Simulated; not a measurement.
The numbers below are computed, except where a source is named.
Te+, configuration [Kr] 4d10 5s2 5p3.

Code: a radial shooting solver on a logarithmic mesh with Libxc functionals. Model: scalar-relativistic Kohn-Sham, B86b exchange with PBE correlation, spin-polarised, spherical densities, point nucleus; open shells are filled with parallel spins first (spin-orbit coupling, left out, can overturn this in heavy ions).

Energy parts (hartree):
total: -6794.93429
kinetic: 7119.64579
electron-nucleus: -16420.22337
Hartree: 2681.72472
exchange-correlation: -176.08143

Orbitals (lengths in bohr, moments of r in powers of bohr; <r^-3> diverges for s and p1/2; r(max) is where P^2 peaks):
| orbital | occ. | eigenvalue (hartree) | <r^-3> | <1/r> | <r> | r(max) |
|---|---|---|---|---|---|---|
| 1s up | 1 | -1162.820 | - | 55.58 | 0.02781 | 0.01793 |
| 1s down | 1 | -1162.817 | - | 55.58 | 0.02781 | 0.01793 |
| 2s up | 1 | -178.5928 | - | 12.72 | 0.1198 | 0.1013 |
| 2s down | 1 | -178.5915 | - | 12.72 | 0.1198 | 0.1013 |
| 2p up | 3 | -160.3488 | 5396 | 12.19 | 0.1048 | 0.08123 |
| 2p down | 3 | -160.3462 | 5396 | 12.19 | 0.1048 | 0.08123 |
| 3s up | 1 | -35.80451 | - | 4.545 | 0.3221 | 0.2926 |
| 3s down | 1 | -35.80179 | - | 4.545 | 0.3221 | 0.2926 |
| 3p up | 3 | -29.87454 | 1021 | 4.323 | 0.3202 | 0.2862 |
| 3p down | 3 | -29.87141 | 1021 | 4.323 | 0.3202 | 0.2862 |
| 3d up | 5 | -20.91063 | 140.6 | 4.088 | 0.2968 | 0.2379 |
| 3d down | 5 | -20.90767 | 140.6 | 4.088 | 0.2968 | 0.2379 |
| 4s up | 1 | -6.37111 | - | 1.822 | 0.7646 | 0.7009 |
| 4s down | 1 | -6.36425 | - | 1.822 | 0.7645 | 0.7011 |
| 4p up | 3 | -4.53405 | 194.0 | 1.663 | 0.8212 | 0.7379 |
| 4p down | 3 | -4.52681 | 194.1 | 1.664 | 0.8206 | 0.7381 |
| 4d up | 5 | -1.86151 | 19.49 | 1.366 | 0.9736 | 0.8108 |
| 4d down | 5 | -1.84865 | 19.66 | 1.373 | 0.9671 | 0.8106 |
| 5s up | 1 | -0.89188 | - | 0.6351 | 2.036 | 1.789 |
| 5s down | 1 | -0.81270 | - | 0.6440 | 2.022 | 1.761 |
| 5p up | 3 | -0.53447 | 18.55 | 0.5185 | 2.461 | 2.111 |
| 5p down | 0 | -0.45057 | 18.65 | 0.5160 | 2.493 | 2.093 |

The highest occupied level is 5p up at -14.544 eV. Summed over all electrons, <r^2> = 49.05 bohr^2, which gives a Langevin (diamagnetic) susceptibility term of -38.8 x 10^-6 cm^3/mol. The density falls to 0.001 e/bohr^3 at r = 4.22 bohr.

The calculation behind this took 0.23 s of wall time on one thread of Intel Xeon Platinum 8375C. The host was shared, so the time is rough.
